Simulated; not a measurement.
All-electron atom: Cm I in [Rn] 5f7 6d1 7s2.

All-electron calculation, scalar-relativistic Kohn-Sham, r2SCAN, spin-unpolarised, spherical densities, finite nucleus; meta-GGA in the generalised Kohn-Sham scheme; Fermi nuclear charge, rms radius 5.8153 fm; hard spherical wall at 5 bohr. Program: a radial shooting solver on a logarithmic mesh with Libxc functionals.

Energy parts (eV):
| part | energy |
|---|---|
| total | -849065.50 |
| kinetic | 1016139.49 |
| electron-nucleus | -2165507.43 |
| Hartree | 314183.37 |
| exchange-correlation | -13880.93 |

Orbitals (lengths in bohr, moments of r in powers of bohr):
| orbital | occ. | eigenvalue (eV) | <r> | <r^4> |
|---|---|---|---|---|
| 1s | 2 | -128839.0 | 0.01280 | 1.558e-07 |
| 2s | 2 | -24528.89 | 0.05370 | 0.00002087 |
| 2p | 6 | -20068.49 | 0.05065 | 0.00001987 |
| 3s | 2 | -6293.654 | 0.1386 | 0.0007329 |
| 3p | 6 | -5063.933 | 0.1438 | 0.0009045 |
| 3d | 10 | -4061.433 | 0.1312 | 0.0007041 |
| 4s | 2 | -1651.974 | 0.2988 | 0.01446 |
| 4p | 6 | -1249.668 | 0.3233 | 0.02047 |
| 4d | 10 | -866.2561 | 0.3349 | 0.02546 |
| 4f | 14 | -469.4794 | 0.3276 | 0.02746 |
| 5s | 2 | -374.1124 | 0.6152 | 0.2497 |
| 5p | 6 | -247.5697 | 0.6932 | 0.4136 |
| 5d | 10 | -118.9361 | 0.8049 | 0.8160 |
| 5f | 7 | -2.3338 | 1.235 | 7.525 |
| 6s | 2 | -52.7459 | 1.354 | 6.109 |
| 6p | 6 | -22.6279 | 1.699 | 16.05 |
| 6d | 1 | 2.6185 | 2.492 | 64.90 |
| 6f | 0 | 20.0280 | 3.116 | 136.0 |
| 7s | 2 | 1.0133 | 2.942 | 107.5 |
| 7p | 0 | 9.5350 | 3.104 | 135.8 |
| 7d | 0 | 25.2862 | 2.924 | 138.7 |

The highest occupied level is 6d at 2.619 eV. The pressure on the wall is 32.0 GPa. Summed over all electrons, <r^2> = 78.17 bohr^2, which gives a Langevin (diamagnetic) susceptibility term of -61.9 x 10^-6 cm^3/mol. The density falls to 0.001 e/bohr^3 at r = 4.40 bohr. The electron density at the nucleus is 9.647e+06 e/bohr^3 (large components only).

The calculation behind this needed 0.2 s (wall time) on one thread (processor not recorded).
